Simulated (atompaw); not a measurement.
## An all-electron radial function and its pseudo partner (Np (Z = 93))

Columns: radius, all-electron u(r) and pseudo u(r) of the 6p shell (level -25.43 eV) of neptunium in the configuration [Xe] 4f14 5d10 5f4 6s2 6p6 6d1 7s1.75 7p0; PBE, scalar-relativistic, PAW (atompaw) scheme, atompaw 4.2.0.5.

```csv
r (bohr),all-electron,pseudo
0.115,-0.2205,0.0139
0.231,0.2810,0.0552
0.346,0.1410,0.1204
0.462,-0.2798,0.2066
0.577,-0.4697,0.3065
0.692,-0.3879,0.4147
0.808,-0.1466,0.5252
0.923,0.1376,0.6297
1.038,0.3981,0.7229
1.154,0.6064,0.8004
1.269,0.7519,0.8574
1.385,0.8416,0.8925
1.500,0.8836,0.9051
1.615,0.8892,0.8967
1.731,0.8677,0.8697
1.846,0.8280,0.8284
1.962,0.7761,0.7761
2.077,0.7181,0.7181
2.192,0.6573,0.6573
2.308,0.5959,0.5959
2.423,0.5370,0.5370
2.538,0.4811,0.4811
2.654,0.4286,0.4286
2.769,0.3806,0.3806
2.885,0.3365,0.3365
3.000,0.2970,0.2970
```

**Question.** How many radial nodes do the two functions have?

**Answer.** The all-electron 6p function has n − l − 1 = 4 (the table is too coarse to show those close to the nucleus); the pseudo-wave has 0, since the states of the same l below it are removed with the core.

**Question.** At about which radius was the pseudo-wave matched?

**Answer.** 2.15 bohr. The columns agree to 0.0005 from 1.85 bohr on; several derivatives are matched, so the curves merge somewhat inside the radius.

**Question.** Is the pseudo-wave norm-conserving?

**Answer.** No, it belongs to a PAW set: the norm inside the radius is not constrained, and the difference is carried by the augmentation charge.

Cost: the atompaw run behind this took 9.7 s (wall time) on one thread (processor not recorded).
